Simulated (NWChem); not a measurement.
```json
[
 {"": "A", "SMILES": "[S]=[Mo]([Cl])(=[O])[Cl]", "formula": "MoSOCl2", "geometry optimised at": "PBE0/def2-SVP"},
 {"": "B", "SMILES": "[MoH6]", "formula": "MoH6", "geometry optimised at": "PBE0/def2-SVP"},
 {"": "C", "SMILES": "[NH]=[W](=[NH])([OH])[Cl]", "formula": "WN2H3OCl", "geometry optimised at": "PBE0/def2-SVP"},
 {"": "D", "SMILES": "[CH3][Sn][OH]", "formula": "CH4OSn, singlet", "geometry optimised at": "PBE0/def2-SVP"}
]
```

Rank by dipole moment, lowest first, as NWChem gives it at PW6B95/def2-SVP; def2 core potentials past Kr. Flexible species stand in one conformer each, which need not be the lowest.

B (0.00 D), A (0.84 D), D (1.57 D), C (3.56 D)
